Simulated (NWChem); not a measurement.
|  | SMILES | formula | geometry optimised at |
|---|---|---|---|
| A | OB(C)O | CH5BO2 | B3LYP/6-31G* (spherical d) |
| B | [SiH3]I | SiH3I | PBE0/def2-SVP |
| C | CO[Se]S | CH4OSSe | PBE0/def2-SVP |
| D | CO[Te]S | CH4OSTe | PBE0/def2-SVP |

Q: Rank by static isotropic polarisability, lowest first, as NWChem gives it at B3LYP/def2-SVPD; def2 core potentials past Kr. Flexible species stand in one conformer each, which need not be the lowest.

A: A (36.6 bohr³), B (65.1 bohr³), C (69.8 bohr³), D (83.1 bohr³)
